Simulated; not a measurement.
Species: neutral bohrium. Configuration: [Rn] 5f14 6d4.5 7s2 7p0.5 (fractional occupations, a model configuration).

Calculated with a radial shooting solver on a logarithmic mesh with Libxc functionals: scalar-relativistic Kohn-Sham, PBE, spin-polarised, spherical densities, finite nucleus; open shells are filled with parallel spins first (spin-orbit coupling, left out, can overturn this in heavy ions); Fermi nuclear charge, rms radius 5.97 fm (estimated from 0.836 A^(1/3) + 0.57 fm).

Energy parts (hartree):
total: -41479.8483
kinetic: 52902.8030
electron-nucleus: -108755.2477
Hartree: 14997.8190
exchange-correlation: -625.2226

Orbitals (lengths in bohr, moments of r in powers of bohr):
orbital  occ.  eigenvalue (hartree)      <r>      <r^2>       <r^4>
1s up       1             -6242.438  0.01069  0.0001649   8.308e-08
1s down     1             -6242.438  0.01069  0.0001649   8.308e-08
2s up       1             -1242.795  0.04483   0.002412  0.00001044
2s down     1             -1242.791  0.04483   0.002412  0.00001044
2p up       3             -963.2790  0.04412   0.002397  0.00001160
2p down     3             -963.2756  0.04412   0.002397  0.00001160
3s up       1             -328.5853   0.1165    0.01559   0.0003689
3s down     1             -328.5841   0.1165    0.01559   0.0003689
3p up       3             -253.4437   0.1247    0.01808   0.0005119
3p down     3             -253.4425   0.1247    0.01808   0.0005119
3d up       5             -203.2141   0.1146    0.01533   0.0004075
3d down     5             -203.2116   0.1146    0.01533   0.0004075
4s up       1             -91.20466   0.2489    0.06995    0.006968
4s down     1             -91.20169   0.2489    0.06995    0.006968
4p up       3             -66.83468   0.2757    0.08629     0.01076
4p down     3             -66.83202   0.2757    0.08629     0.01076
4d up       5             -47.69526   0.2847    0.09306     0.01311
4d down     5             -47.69205   0.2847    0.09306     0.01311
4f up       7             -29.24598   0.2720    0.08546     0.01239
4f down     7             -29.24296   0.2720    0.08546     0.01239
5s up       1             -22.39074   0.4966     0.2757      0.1056
5s down     1             -22.38337   0.4966     0.2757      0.1056
5p up       3             -14.40494   0.5696     0.3641      0.1872
5p down     3             -14.39873   0.5697     0.3641      0.1871
5d up       5              -7.61001   0.6491     0.4777      0.3381
5d down     5              -7.60401   0.6488     0.4772      0.3368
5f up       7              -1.38978   0.8329     0.8202       1.230
5f down     7              -1.37266   0.8266     0.8054       1.169
6s up       1              -3.65002    1.055      1.241       2.190
6s down     1              -3.61458    1.049      1.226       2.133
6p up       3              -1.68886    1.335      2.001       5.947
6p down     3              -1.61884    1.322      1.964       5.736
6d up     4.5              -0.24209    2.122      5.309       52.74
6d down     0              -0.14850    2.208      5.882       71.87
7s up       1              -0.33029    2.780      8.734       118.4
7s down     1              -0.25002    2.913      9.672       150.8
7p up     0.5              -0.07358    4.576      24.50        1080

The highest occupied level is 7p up at -2.002 eV. The configuration is held as typed, so some empty levels lie below it. The spin density at the nucleus is -11.9 e/bohr^3 (1s -0.3, 2s -6.7, 3s 2.6, 4s 4.1, 5s 1.3, 6s -124.9, 7s 111.9). Spin moment in Bohr magnetons: 5.

The run behind this needed 0.33 s on one thread (processor not recorded).
